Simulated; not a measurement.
Starting geometry of a relaxation: O(SiH3)2, start shape: linear; pre-relaxed with PBE0/def2-TZVP. The geometry shown is the pre-relaxed one.

```xyz
9

O      0.0000     0.0000     0.0000
Si     0.0000     0.0000     1.6244
H     -1.3983     0.0000     2.1249
H      0.6992    -1.2110     2.1248
H      0.6992     1.2110     2.1248
Si     0.0000     0.0000    -1.6244
H      1.3983     0.0000    -2.1249
H     -0.6992    -1.2110    -2.1248
H     -0.6992     1.2110    -2.1248
```
Charge 0, spin multiplicity 1.

Calculation: frozen-core MP2/def2-TZVP, restricted.

After 4 energy evaluations the energy has fallen by 0.13 kcal/mol and the intended bonds are there, in a shape that is linear. The end point (D3d): saddle of order 3, 73i, 73i, 51i cm⁻¹. The lowest imaginary mode moves mainly O1, H4, H8, H5, H9. The symmetry of the start probably held the run here.
Followed downhill from there, the structure relaxes by a further 0.44 kcal/mol and now the bonds are those of the previous point, in a shape that is bent, 146° (now against before: sorted bond angles differing by up to 34°). The end point (the two SiH3 groups still equivalent): probably a shallow saddle point (49i cm⁻¹; another run reaches a lower structure with the same bonds). The lowest imaginary mode moves mainly H4, H8, H7, H3, H5.
Displaced along the imaginary mode, the structure relaxes by a further 0.03 kcal/mol and now the bonds are those of the previous point, in a shape that is bent, 146° (now against before: the SiH3 groups slightly turned). The torsion is so flat that the run met its force tolerance (0.004 eV/Å) after 3 evaluations, almost where the displacement had put it. The end point (the two SiH3 groups still equivalent) is not a minimum and need not be a true stationary point (38i cm⁻¹, 28i cm⁻¹; another run reaches a lower structure with the same bonds).

Final geometry:
Bonds (Å): O1–Si2 1.641, O1–Si6 1.641, Si2–H3 1.476, Si2–H4 1.479, Si2–H5 1.475, Si6–H7 1.476, Si6–H8 1.479, Si6–H9 1.475; angles (°): Si2–O1–Si6 146.0, O1–Si2–H3 109.7, O1–Si2–H4 110.2, O1–Si2–H5 108.7, H3–Si2–H4 109.2, H3–Si2–H5 109.5, H4–Si2–H5 109.5, O1–Si6–H7 109.7, O1–Si6–H8 110.2, O1–Si6–H9 108.7, H7–Si6–H8 109.2, H7–Si6–H9 109.5, H8–Si6–H9 109.5.

Bonds are judged by distance (1.2 times the sum of covalent radii, 1.32 for bridging hydrogen, 1.5 where pieces are held stiffly; atoms across a flat four-ring of two O, N, S or halogen bridges, and doubly bridged s-block atoms, are not joined).
